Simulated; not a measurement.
`C[CH2][Al]([F])[SiH3]` + `[OH][Al]([F])[F]` → `[F][Al]([F])[SiH3]` + `C[CH2][Al]([OH])[F]`  (redistribution)

Calculated with an electronic-structure code (gas phase, PBE0-D4/def2-TZVP geometries, no zero-point term in ΔE). CCSD(T)/CBS is the MP2 limit (def2-TZVPP, def2-QZVPP) plus CCSD(T) − MP2 in def2-TZVPP, frozen cores. DFT in def2-TZVPP. B3LYP here is the variant with VWN-RPA as its local correlation; programs differ in this. One conformer a species, not always the lowest.

```json
{"level": "PBE-D4", "ΔE (kJ/mol)": "-20.8", "difference from CCSD(T)/CBS": "-2.7"}
{"level": "PBE0-D4", "ΔE (kJ/mol)": "-19.0", "difference from CCSD(T)/CBS": "-0.9"}
{"level": "B3LYP-D4", "ΔE (kJ/mol)": "-21.0", "difference from CCSD(T)/CBS": "-2.9"}
{"level": "ωB97X-V", "ΔE (kJ/mol)": "-20.7", "difference from CCSD(T)/CBS": "-2.6"}
{"level": "ωB97M-V", "ΔE (kJ/mol)": "-21.0", "difference from CCSD(T)/CBS": "-2.9"}
{"level": "B2PLYP", "ΔE (kJ/mol)": "-21.0", "difference from CCSD(T)/CBS": "-2.9"}
{"level": "PBE", "ΔE (kJ/mol)": "-22.1", "difference from CCSD(T)/CBS": "-4.0"}
{"level": "B3LYP", "ΔE (kJ/mol)": "-23.0", "difference from CCSD(T)/CBS": "-4.9"}
{"level": "SCS-MP2/def2-TZVPP", "ΔE (kJ/mol)": "-17.6", "difference from CCSD(T)/CBS": "0.5"}
{"level": "CCSD/def2-TZVPP", "ΔE (kJ/mol)": "-17.4", "difference from CCSD(T)/CBS": "0.7"}
{"level": "HF/def2-QZVPP", "ΔE (kJ/mol)": "-18.8", "difference from CCSD(T)/CBS": "-0.7"}
{"level": "MP2/def2-QZVPP", "ΔE (kJ/mol)": "-17.5", "difference from CCSD(T)/CBS": "0.6"}
{"level": "SCS-MP2/def2-QZVPP", "ΔE (kJ/mol)": "-17.9", "difference from CCSD(T)/CBS": "0.2"}
{"level": "HF/CBS(def2)", "ΔE (kJ/mol)": "-18.8", "difference from CCSD(T)/CBS": "-0.7"}
{"level": "MP2/CBS(def2)", "ΔE (kJ/mol)": "-17.8", "difference from CCSD(T)/CBS": "0.3"}
{"level": "CCSD/CBS(def2)", "ΔE (kJ/mol)": "-18.2", "difference from CCSD(T)/CBS": "-0.1"}
{"level": "CCSD(T)/CBS", "ΔE (kJ/mol)": "-18.1", "difference from CCSD(T)/CBS": "0"}
```

Largest T1 diagnostic among the species: 0.014.

CCSD(T)/CBS has its own doubt, a few kJ/mol and more with outer-core shells, so smaller differences from it don't rank the levels.

Wall-clock times of runs on species here (5 to 13 atoms): PBE-D4/def2-TZVPP single point (4 runs), 1.2 to 3.2 s each on 2 to 4 threads; B97M-V/def2-TZVPP single point (3 runs), 2.8 to 8 s each on 2 to 4 threads; MP2/def2-QZVPP single point (4 runs), 11 to 30 s each on 2 to 4 threads; CCSD(T)/def2-TZVPP single point (4 runs), 3.8 s to 4.1 min each on 2 to 4 threads, plus one NVIDIA H100 GPU for one of the runs. They ran on various AMD EPYC and Arm Neoverse processors (where recorded). Some hosts and some GPUs were shared, so the times are rough. The program was a development build.
